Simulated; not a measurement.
A geometry optimisation was started from the structure below. C6H6S (intended: SMILES S1C=CC=CC=C1), flat start with 0.03 A of noise.

```xyz
13

S      0.0058    -2.0279    -0.0214
C      1.4489    -1.3764     0.0106
C      1.7857     0.1419     0.0191
C      0.7839     1.4295    -0.0151
C     -0.7685     1.3826     0.0303
C     -1.8041     0.1508     0.0029
C     -1.4588    -1.3739    -0.0136
H      2.2729    -2.0728     0.0162
H      2.8854     0.4769    -0.0168
H      1.2730     2.4491    -0.0414
H     -1.2980     2.4009     0.0365
H     -2.8432     0.4626    -0.0080
H     -2.2831    -2.0433     0.0007
```
Charge 0, spin multiplicity 1.

The numbers are results of PBE0-D3(BJ)/def2-TZVP, restricted, not measurements.

After 18 energy evaluations the energy has fallen by 526.1 kJ/mol and the intended bonds are there. The end point (Cs): minimum.

Final geometry:
```xyz
13

S      0.0018    -1.7725     1.0508
C      1.3350    -1.1612     0.0756
C      1.5353     0.1376    -0.1679
C      0.6732     1.2340     0.2056
C     -0.6745     1.2331     0.2066
C     -1.5357     0.1357    -0.1656
C     -1.3334    -1.1628     0.0775
H      2.0200    -1.9079    -0.3131
H      2.4362     0.4050    -0.7172
H      1.1687     2.1844     0.3849
H     -1.1708     2.1830     0.3868
H     -2.4377     0.4020    -0.7136
H     -2.0181    -1.9104    -0.3104
```

Bonds are judged by distance (1.2 times the sum of covalent radii, 1.32 for bridging hydrogen, 1.5 where pieces are held stiffly; atoms across a flat four-ring of two O, N, S or halogen bridges, and doubly bridged s-block atoms, are not joined).
